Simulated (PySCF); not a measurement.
Someone meant to run MN15/3-21G (PySCF) on C3H8O2, charge +1, doublet, at a GFN2-xTB geometry (a state made from the parent by changing its charge; the spin is typed, not shown lowest).

Input for PySCF:
```python
from pyscf import gto, scf, dft

mol = gto.Mole()
mol.atom = '''
    C     1.81426179    0.09406184    0.39240456
    C     0.44933079    0.41970845   -0.12989931
    O    -0.26653974    1.33745720    0.54478004
    C    -0.47729955   -1.00567937   -0.14957349
    O    -1.60068711   -0.83176109   -0.84307436
    H     2.43337789    0.99299772    0.30055944
    H     1.80659021   -0.18341774    1.44661806
    H     2.29308471   -0.69394527   -0.18094597
    H     0.42551817    0.67055383   -1.20030474
    H     0.04101484    1.49507836    1.45425721
    H     0.16087263   -1.72346247   -0.67132052
    H    -0.60421294   -1.22951919    0.91565746
    H    -2.33618881   -0.42239982   -0.35575692
'''
mol.basis = '3-21g'
mol.charge = 1
mol.spin = 1
mol.verbose = 4
mol.build()

mf = dft.RKS(mol)
mf.xc = 'mn15'
mf.kernel()
```

Output, abridged:

```
PySCF version 2.14.0

[INPUT] verbose = 4
[INPUT] num. atoms = 13
[INPUT] num. electrons = 41
[INPUT] charge = 1
[INPUT] spin (= nelec alpha-beta = 2S) = 1
[INPUT] symmetry False subgroup None
[INPUT] Mole.unit = angstrom
[INPUT] Symbol           X                Y                Z      unit          X                Y                Z       unit  Magmom
[...]
nuclear repulsion = 194.04517690781
number of shells = 41
number of NR pGTOs = 99
number of NR cGTOs = 61
basis = 3-21g
ecp = {}

******** <class 'pyscf.dft.roks.ROKS'> ********
method = ROKS
initial guess = minao
damping factor = 0
level_shift factor = 0
DIIS = <class 'pyscf.scf.diis.CDIIS'>
diis_start_cycle = 1
diis_space = 8
diis_damp = 0
SCF conv_tol = 1e-09
SCF conv_tol_grad = None
SCF max_cycles = 50
direct_scf = True
direct_scf_tol = 1e-13
num. doubly occ = 20  num. singly occ = 1
XC library pyscf.dft.libxc version 7.1.2
    S. Lehtola, C. Steigemann, M. J. T. Oliveira, and M. A. L. Marques,  SoftwareX 7, 1–5 (2018)
XC functionals = mn15
    H. S. Yu, X. He, S. L. Li, and D. G. Truhlar,  Chem. Sci. 7, 5032–5051 (2016)
    H. S. Yu, X. He, S. L. Li, and D. G. Truhlar,  Chem. Sci. 7, 5032–5051 (2016)
radial grids:
    Treutler-Ahlrichs [JCP 102, 346 (1995); DOI:10.1063/1.469408] (M4) radial grids

becke partition: Becke, JCP 88, 2547 (1988); DOI:10.1063/1.454033
pruning grids: <function nwchem_prune>
grids dens level: 3
symmetrized grids: False
atomic radii adjust function: <function treutler_atomic_radii_adjust>
small_rho_cutoff = 0
Set gradient conv threshold to 3.16228e-05
tot grids = 148984
init E= -267.917852173536
[...]
cycle= 1 E= -266.982431903916  delta_E= 0.935  |g|= 0.741  |ddm|= 2.23
[...]
cycle= 2 E= -266.828150050733  delta_E= 0.154  |g|= 1.18  |ddm|= 1.11
[...]
cycle= 3 E= -267.105142059591  delta_E= -0.277  |g|= 0.0774  |ddm|= 0.731
[...]
cycle= 4 E= -267.105078653003  delta_E= 6.34e-05  |g|= 0.0893  |ddm|= 0.105
[...]
cycle= 5 E= -267.10663350487  delta_E= -0.00155  |g|= 0.0227  |ddm|= 0.0621
[...]
cycle= 6 E= -267.106743502538  delta_E= -0.00011  |g|= 0.00507  |ddm|= 0.0156
[...]
cycle= 7 E= -267.106750239904  delta_E= -6.74e-06  |g|= 0.0011  |ddm|= 0.00512
[...]
cycle= 8 E= -267.10675062198  delta_E= -3.82e-07  |g|= 0.000319  |ddm|= 0.00131
[...]
cycle= 9 E= -267.10675065268  delta_E= -3.07e-08  |g|= 9.41e-05  |ddm|= 0.0003
[...]
cycle= 10 E= -267.106750655388  delta_E= -2.71e-09  |g|= 2.95e-05  |ddm|= 0.000109
[...]
cycle= 11 E= -267.106750655579  delta_E= -1.91e-10  |g|= 1.32e-05  |ddm|= 2.52e-05
[...]
Extra cycle  E= -267.106750655504  delta_E= 7.57e-11  |g|= 2.32e-05  |ddm|= 2.66e-05
converged SCF energy = -267.106750655504
```

### Question
Diagnose this run.

### Answer
A restricted method was typed for an open shell. The run ends without an error, but with the result of another method (restricted open-shell): -267.10675 Eh against -267.10746 Eh for the correct input (0.442 kcal/mol). Mend: use the unrestricted one.
```diff
-mf = dft.RKS(mol)
+mf = dft.UKS(mol)
 mf.xc = 'mn15'
```
